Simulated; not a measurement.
# Molecular dynamics of CH9AlO2

Input file:

```yaml
crystal:
  periodic: [false, false, false]
  atoms:
    - { symbol: Al, position_ang: [0.068, -1.3272, 0.5679] }
    - { symbol: C, position_ang: [1.0571, 0.7237, 0.8124] }
    - { symbol: H, position_ang: [1.0544, -2.4049, 0.0729] }
    - { symbol: H, position_ang: [-0.7518, -1.626, 1.8392] }
    - { symbol: H, position_ang: [-0.9904, 0.2356, -1.3253] }
    - { symbol: O, position_ang: [-1.3913, -0.9313, -0.9976] }
    - { symbol: H, position_ang: [0.2892, 0.9833, -0.3259] }
    - { symbol: O, position_ang: [-0.4063, 1.3673, -1.3344] }
    - { symbol: H, position_ang: [0.5649, 0.6125, 1.7929] }
    - { symbol: H, position_ang: [1.9176, 0.034, 0.8041] }
    - { symbol: H, position_ang: [1.4926, 1.7233, 0.8086] }
    - { symbol: H, position_ang: [-1.848, -1.3873, -1.6969] }
    - { symbol: H, position_ang: [-1.0562, 1.9971, -1.0178] }
magnetization:
  spin_polarized: true
basis:
  gaussian: { orbitals: "6-31G" }
hamiltonian:
  xc: pbe0
  dispersion: d4
md:
  timestep: 0.5
  n_steps: 150
  ensemble: nve
  temperature: 100.0
  initial_velocities: maxwell_boltzmann
  seed: 137076
```

Launched with:

```bash
$ dft run input.yaml --threads 1 --pin off --max-ram 2048MiB --backend cpu --events-out ev --progress --plain --runs-dir out
```

It starts from a rough guess of a transition structure, not a stationary point.

Output, in part (step lines, the closing report, with atoms numbered from 0):

```
md step     0: t =     0.00 fs  T =   100.0 K  F+E_penalty+E_count = -11862.37814026 eV  E_kin = 0.142186 eV  conserved = -11862.23595426 eV  (25 SCF iters)
md step     1: t =     0.50 fs  T =   110.9 K  F+E_penalty+E_count = -11862.39394163 eV  E_kin = 0.157689 eV  conserved = -11862.23625239 eV  (29 SCF iters)
md step     2: t =     1.00 fs  T =   122.5 K  F+E_penalty+E_count = -11862.41045702 eV  E_kin = 0.174133 eV  conserved = -11862.23632412 eV  (29 SCF iters)
md step     3: t =     1.50 fs  T =   133.9 K  F+E_penalty+E_count = -11862.42647840 eV  E_kin = 0.190324 eV  conserved = -11862.23615395 eV  (29 SCF iters)
md step     4: t =     2.00 fs  T =   146.7 K  F+E_penalty+E_count = -11862.44449568 eV  E_kin = 0.208631 eV  conserved = -11862.23586486 eV  (29 SCF iters)
md step     5: t =     2.50 fs  T =   164.0 K  F+E_penalty+E_count = -11862.46888150 eV  E_kin = 0.233256 eV  conserved = -11862.23562541 eV  (30 SCF iters)
md step     6: t =     3.00 fs  T =   188.3 K  F+E_penalty+E_count = -11862.50330156 eV  E_kin = 0.267738 eV  conserved = -11862.23556343 eV  (25 SCF iters)
md step     7: t =     3.50 fs  T =   220.1 K  F+E_penalty+E_count = -11862.54870093 eV  E_kin = 0.312980 eV  conserved = -11862.23572083 eV  (24 SCF iters)
[... lines left out ...]
Total energy: -11863.40519367 eV, -435.9720995625 hartree
Atom 0 at    -0.219226    -1.522859     0.372823 Å, force     2.999925    -0.205950     4.100514 eV/Å
Atom 1 at     1.626716     1.089114     1.201164 Å, force    -0.473352    -0.299105    -0.886000 eV/Å
Atom 2 at     1.148285    -2.264514     0.014036 Å, force     0.123676    -0.203837     0.101210 eV/Å
Atom 3 at    -0.667204    -0.910298     1.794940 Å, force    -0.003160    -0.292944    -0.130631 eV/Å
Atom 4 at    -1.245800     0.898867    -1.360901 Å, force    -1.982582    -2.927872     1.000171 eV/Å
Atom 5 at    -1.230679    -1.267383    -0.837012 Å, force    -2.981355     0.458769    -4.954666 eV/Å
Atom 6 at     1.172508     1.378895     0.236326 Å, force     0.241701     0.189343     0.302160 eV/Å
Atom 7 at    -0.695447     1.626743    -1.462751 Å, force     1.648911     2.589546    -1.568881 eV/Å
Atom 8 at     0.989437     1.430721     2.003070 Å, force     0.137343     0.632505     0.383758 eV/Å
Atom 9 at     1.567338     0.013751     1.271240 Å, force     0.288495    -0.738166    -0.023302 eV/Å
Atom 10 at     2.678250     1.366027     1.253644 Å, force    -0.105601     0.313587     0.186254 eV/Å
Atom 11 at    -1.236064    -1.538824    -1.774620 Å, force    -0.263244     0.310942     0.786755 eV/Å
Atom 12 at    -0.793546     1.892535    -2.408284 Å, force     0.369242     0.173182     0.702660 eV/Å
Dipole moment:    -0.137891    -0.360414    -0.583051 e Å
```

The steps, from the saved trajectory:

```tsv
time (fs)	T (K)	potential energy less start (eV)	conserved less start (meV/atom)
0.0	100	0.000	0.00
2.5	164	-0.091	0.03
5.0	335	-0.335	-0.07
7.5	433	-0.473	0.03
10.0	607	-0.722	-0.08
12.5	698	-0.851	-0.05
15.0	782	-0.971	-0.07
17.5	821	-1.027	-0.12
20.0	675	-0.817	-0.01
22.5	593	-0.702	-0.15
25.0	329	-0.325	0.09
27.5	385	-0.407	-0.17
30.0	506	-0.576	0.04
32.5	836	-1.050	-0.22
35.0	888	-1.120	0.05
37.5	992	-1.271	-0.22
40.0	837	-1.047	0.03
42.5	843	-1.057	-0.10
45.0	726	-0.890	0.01
47.5	735	-0.904	-0.16
50.0	615	-0.731	0.02
52.5	639	-0.768	-0.05
55.0	685	-0.833	-0.09
57.5	782	-0.972	-0.13
60.0	800	-0.996	-0.05
62.5	818	-1.022	-0.03
65.0	873	-1.100	-0.08
67.5	939	-1.197	-0.24
70.0	852	-1.070	-0.04
72.5	834	-1.045	-0.07
75.0	822	-1.027	-0.01
```

The run went to its last step. The conserved energy stayed within 0.26 meV per atom of its start (net change -0.0076 meV per atom), so the integration is sound. The system heated up, since it started high on the potential surface and ran downhill. A run of 0.075 ps of so small a system gives no equilibrium averages. The orbitals stay closed-shell, which can raise the energy where a bond breaks towards radicals; this wasn't checked here. Limits of this set-up: no polarisation functions.

The step under study would form Al1–O6, H5–O8, C2–H7 and break Al1–C2, H5–O6, H7–O8. These pairs go: Al1–O6 2.18 → 1.60 Å, H5–O8 1.27 → 0.92 Å, C2–H7 1.40 → 1.11 Å, Al1–C2 2.29 → 3.30 Å, H5–O6 1.28 → 2.23 Å, H7–O8 1.28 → 2.54 Å. In the last frame they stand as after the step (other bonds may differ from the relaxed reactants and products). It ends as AlH3O + CH4 + H2O. Pairs count as bonded within 1.25 times the sum of covalent radii (0.12 Å more for H–H).

Last frame:

```xyz
13
Properties=species:S:1:pos:R:3
Al -0.219 -1.523 0.373
C 1.627 1.089 1.201
H 1.148 -2.264 0.014
H -0.667 -0.910 1.795
H -1.246 0.899 -1.361
O -1.231 -1.267 -0.837
H 1.173 1.379 0.236
O -0.695 1.627 -1.463
H 0.989 1.431 2.003
H 1.567 0.014 1.271
H 2.678 1.366 1.254
H -1.236 -1.539 -1.775
H -0.793 1.893 -2.408
```

Run time: 10 min on 1 thread of Arm Neoverse V2 (shared host), peak memory 0.17 GiB.
